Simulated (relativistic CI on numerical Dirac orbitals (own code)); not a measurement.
# Radial parameters of Mt LXIII

These numbers are calculated, not measured: Dirac-Coulomb-Breit CI, separate exchange-only KLI orbitals for each configuration, a model potential for QED, unscaled Slater integrals (own radial code, finite nucleus).

Slater integrals F^k, G^k are unscaled and averaged over j, outside the closed core [Ar] 3d10; ζ comes from projecting the Hamiltonian with its Breit term on Σ l·s of the shell.

- 4s2 4p6 4d10 4f: ζ(4f) = 92561 cm⁻¹; <r>(4f) = 0.2297, <r^2>(4f) = 0.05961 (bohr units).
- 4s2 4p6 4d9 4f2: ζ(4d) = 414190, F^2(4f,4f) = 466760, F^4(4f,4f) = 307320, F^6(4f,4f) = 225790, F^2(4d,4f) = 400710, F^4(4d,4f) = 259240, G^1(4d,4f) = 387520, G^3(4d,4f) = 273790, G^5(4d,4f) = 203170, ζ(4f) = 92062 cm⁻¹; <r>(4d) = 0.2508, <r^2>(4d) = 0.07216, <r>(4f) = 0.23, <r^2>(4f) = 0.05974 (bohr units).
- 4s2 4p5 4d10 4f2: ζ(4p) = 3.9167e+06, F^2(4f,4f) = 466770, F^4(4f,4f) = 307320, F^6(4f,4f) = 225790, F^2(4p,4f) = 409700, G^2(4p,4f) = 315080, G^4(4p,4f) = 233490, ζ(4f) = 91845 cm⁻¹; <r>(4p) = 0.2465, <r^2>(4p) = 0.06942, <r>(4f) = 0.23, <r^2>(4f) = 0.05974 (bohr units).

Averages of the first 10 configurations, taken without configuration mixing, which lowers the lowest level and can move excited configurations by several eV; other configurations of the list can lie among them:

```csv
Configuration,Parity,States,Average energy above the lowest level (eV)
4s2 4p6 4d10 4f,odd,14,23.9
4s2 4p6 4d9 4f2,even,910,484.5
4s2 4p5 4d10 4f2,odd,546,1152.9
4s2 4p6 4d10 5s,even,2,767.4
4s2 4p4 4d10 4f3,odd,5460,2283.9
4s2 4p6 4d10 5p,odd,6,1077.8
4s 4p6 4d10 4f2,even,182,1869.1
4s2 4p6 4d9 4f 5s,odd,280,1222.5
4s2 4p6 4d8 4f2 5s,even,8190,1682.3
4s2 4p6 4d10 5d,even,10,1371.6
```

The run behind this took 1.9 s (wall time) on one thread (processor not recorded).
